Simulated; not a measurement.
Question: Method: scalar-relativistic Kohn-Sham, LDA (Slater exchange, VWN5 correlation), spin-polarised, spherical densities, finite nucleus; open shells are filled with parallel spins first (spin-orbit coupling, left out, can overturn this in heavy ions); Fermi nuclear charge, rms radius of each element as measured or else 0.836 A^(1/3) + 0.57 fm; computed with a radial shooting solver on a logarithmic mesh with Libxc functionals. Response by self-consistent Sternheimer equations with the Hartree and adiabatic LDA kernel, the relativistic mass of each level held fixed and spin-orbit coupling left out. For heavy and open-shell atoms this level of theory can miss by tens of per cent. Rank Co, In3+, Cl3+, Es+, Te, Eu (NIST ground configurations) by static dipole polarisability, largest first.

Answer: Eu 168.0, Co 49.21, Es+ 47.01, Te 40.68, Cl3+ 4.300, In3+ 3.539 bohr^3.

Time and hardware: 6 timed runs behind this took 0.49 to 2.6 s of wall time each (median 1.4 s), on one thread (processor not recorded).
